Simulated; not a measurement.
Task: Isoelectronic series with 4 electrons, each ion in its NIST ground configuration. Calculated with a radial shooting solver on a logarithmic mesh with Libxc functionals: Dirac Kohn-Sham, LDA (Slater exchange, Perdew-Wang correlation), spin-unpolarised, spherical densities, point nucleus. Total energies (hartree) and orbital eigenvalues (hartree):

ion,configuration,E (hartree),2s1/2,1s1/2
Ag43+,[He] 2s2,-2770.95804,-257.4689,-1076.082
Cs51+,[He] 2s2,-3858.7481,-363.6295,-1503.584
Eu59+,[He] 2s2,-5156.7011,-491.5371,-2013.734
Lu67+,[He] 2s2,-6686.0369,-643.6829,-2614.443
Fr83+,[He] 2s2,-10564.6698,-1035.570,-4134.320
Am91+,[He] 2s2,-13010.6960,-1286.832,-5089.326
Lr99+,[He] 2s2,-15899.7625,-1587.596,-6213.195

Estimate the row of Au75+ ([He] 2s2).

Result: E (hartree) -8475.4515; 2s1/2 -823.4551; 1s1/2 -3316.389.

Time and hardware: 8 timed runs behind this took 0.03 to 0.05 s of wall time each (median 0.04 s), on one thread (processor not recorded).
